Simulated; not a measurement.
`CBP` + `C=N[SiH2][SiH2]O` → `O[SiH2][SiH2]P` + `C=NBC`  (redistribution)

Isolated molecules relaxed with PBE0-D4/def2-TZVP; ΔE leaves out vibrations. CBS: MP2 limit from def2 TZ/QZ plus the TZ coupled-cluster correction, frozen cores. Each species was taken in one conformer, which may not be the lowest.

```json
{"species": "`CBP`", "SCS-MP2/def2-QZVPP energy (Eh)": "-407.30918"}
{"species": "`C=N[SiH2][SiH2]O`", "SCS-MP2/def2-QZVPP energy (Eh)": "-750.19739"}
{"species": "`O[SiH2][SiH2]P`", "SCS-MP2/def2-QZVPP energy (Eh)": "-998.40685"}
{"species": "`C=NBC`", "SCS-MP2/def2-QZVPP energy (Eh)": "-159.12615"}
```

Question: Work out ΔE.

Answer: ΔE = (-998.40685) + (-159.12615) − (-407.30918) − (-750.19739) = -0.02643 Eh = -69.4 kJ/mol. CCSD(T)/CBS gives -73.6 kJ/mol.

Largest T1 diagnostic among the species: 0.015.

From PBE to PBE0 (25 % exact exchange), in def2-TZVPP and without D4, ΔE moves by +5.5 kJ/mol. In def2-TZVPP, CCSD(T) changes the Hartree–Fock value by −11.8 kJ/mol (the triples alone add −1.1 kJ/mol) and MP2 changes it by −10.3 kJ/mol.

Wall-clock times of runs on species here (9 to 12 atoms): PBE0-D4/def2-TZVPP single point (4 runs), 1.1 to 3.6 s each; PBE0-D4/def2-TZVP vibrational analysis (3 runs), 61 s to 3 min each. They ran on 2 to 4 threads of various AMD EPYC, Arm Neoverse and Intel Xeon processors. The hosts were shared, and the program was a development build.
